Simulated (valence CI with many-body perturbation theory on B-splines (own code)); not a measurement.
**Questions on Bh XXXV**

Method: relativistic CI+MBPT: five valence electrons over a frozen Dirac-Fock core [Xe] 4f14, radial functions for each j: 7 s, 7 p, 8 d, 6 f, 4 g, 1 h, with the one-electron correlation potential Σ1, the two-electron term Σ2, the three-electron term Σ3, Breit, model QED; selected CI, second order for the rest, scaled by the run's own slope (own B-spline code, finite nucleus).

No measured spectrum was set against this ion. As an estimate, large intervals hold to a few tenths of a per cent, small ones and those within an open d or f shell to about a per cent. Excitations out of the core, of the other parity, are not computed and may begin above about 117 eV (a cautious bound); beyond it only levels of the ground parity were kept, without lifetimes.

Levels are named by their leading jj configuration (3d3/2^4 stands for four electrons in 3d with j = 3/2), which in mixed levels can hold well under half, so a name can repeat and another be missing.

Rates and lifetimes use the calculated energies. Strong lines usually hold to 10 to 20 %, long lifetimes can be off by a factor of two.

(1) What is the ground level?

(2) What is the ionisation energy?

(3) How well does LS coupling describe the low levels?

## Answers

(1) (5d3/2^4 5d5/2) J=5/2, composition 26 % 5d5 2D + 23 % 5d5 4P + 19 % 5d5 2F, g = 1.254.

(2) 1127.4 eV; NIST lists 1126 ± 5 eV (theoretical).

(3) Among the lowest 20 levels the leading LS term, summed over configurations, holds 49 % on average. For single configurations the figures are 49 % in LS and 98 % in jj coupling. Terms mix most in the J = 5/2 level at 0 cm⁻¹, where the leading one holds 26 %.

Time and hardware: the calculation behind this took 13 min on one thread of Intel Xeon at 2.3 GHz. The host was shared, so the time is rough.
